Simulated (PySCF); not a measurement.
TiI(NMe2)3: computed shieldings and shifts

TiI(NMe2)3, C6H18IN3Ti, point group C1.

Geometry:
```csv
atom,x (Å),y (Å),z (Å)
Ti1,-0.021,0.057,0.709
I2,-0.084,0.298,3.362
N3,1.727,0.120,0.075
C4,2.384,1.002,-0.846
C5,2.585,-0.864,0.688
H6,3.191,1.582,-0.356
H7,1.664,1.710,-1.279
H8,2.851,0.441,-1.679
H9,2.009,-1.512,1.372
H10,3.061,-1.520,-0.068
H11,3.389,-0.397,1.289
N12,-0.966,1.436,-0.111
C13,-2.070,1.426,-1.027
C14,-0.540,2.749,0.307
H15,-2.969,1.908,-0.595
H16,-2.331,0.394,-1.303
H17,-1.826,1.973,-1.959
H18,0.307,2.678,1.012
H19,-0.211,3.366,-0.552
H20,-1.347,3.296,0.831
N21,-0.771,-1.555,0.158
C22,-2.109,-1.742,0.661
C23,-0.254,-2.653,-0.607
H24,-2.837,-1.902,-0.159
H25,-2.439,-0.854,1.230
H26,-2.175,-2.605,1.351
H27,0.759,-2.426,-0.968
H28,-0.209,-3.586,-0.012
H29,-0.887,-2.862,-1.492
```

GIAO calculations in PySCF 2.14 on the PBE0-D3(BJ)/def2-SVP structure: isolated species, scalar relativity only through the core potential, equivalent atoms averaged; basis pcSseg-1 (pcSseg-2 on Ti, def2-TZVP on I).

Question: Give the isotropic shieldings (ppm) with B3LYP, PBE, PBE0.

Answer: 
| atoms | environment | B3LYP | PBE | PBE0 |
| --- | --- | --- | --- | --- |
| Ti1 | Ti bonded to I, 3 N | -805 | -815 | -743 |
| N3/N12/N21 | nitrogen bonded to 2 C, Ti | -36.3 | -17.6 | -24.2 |
| C4/C5/C13/C14/C22/C23 | carbon bonded to N, 3 H | 134.9 | 135.0 | 140.9 |
| H6/H7/H8/H9/H10/H11/H15/H16/H17/H18/H19/H20/H24/H25/H26/H27/H28/H29 | hydrogen on a carbon bonded to N | 28.18 | 27.95 | 28.08 |
| HOMO–LUMO gap (eV) | – | 5.05 | 3.45 | 5.52 |

Question: And the chemical shifts, against references computed in the same way?

Answer: 
```csv
atoms,"nucleus, reference",B3LYP,PBE,PBE0
Ti1,"49Ti, TiCl4",-197,-173,-197
N3/N12/N21,"15N, NH3",299.8,282.6,289.9
C4/C5/C13/C14/C22/C23,"13C, TMS",44.3,45.0,43.5
H6/H7/H8/H9/H10/H11/H15/H16/H17/H18/H19/H20/H24/H25/H26/H27/H28/H29,"1H, TMS",3.20,3.25,3.19
```

Question: Which part of the shielding of Ti1 depends on the functional?

Answer: Diamagnetic: B3LYP 1616, PBE 1618, PBE0 1616 ppm; paramagnetic: B3LYP -2421, PBE -2433, PBE0 -2359 ppm. The diamagnetic part, set mainly by inner electrons, hardly moves; the paramagnetic part goes with low-lying magnetically allowed excitations and carries the spread.

I is described by an effective core potential, so it has no shielding of its own here; spin–orbit effects on the atoms bonded to it, which can be large, are absent, and the values of these neighbours are rough. The averaged H atoms aren't alike in the static structure (σ from 27 to 29 ppm); the average presumes fast exchange among these sites. Experimental scales use liquid or dissolved standards, which lie at an offset from isolated NH3 (liquid NH3: subtract about 20 ppm). Unscaled 15N shifts of sp2 nitrogen come out 20 to 40 ppm too high even then.

Run times: 3 timed runs behind this (inputs of 29 atoms) took 75 s to 1.9 min of wall time each, on 2 threads of Intel Xeon Platinum 8559C. The hosts were shared, so the times are rough.
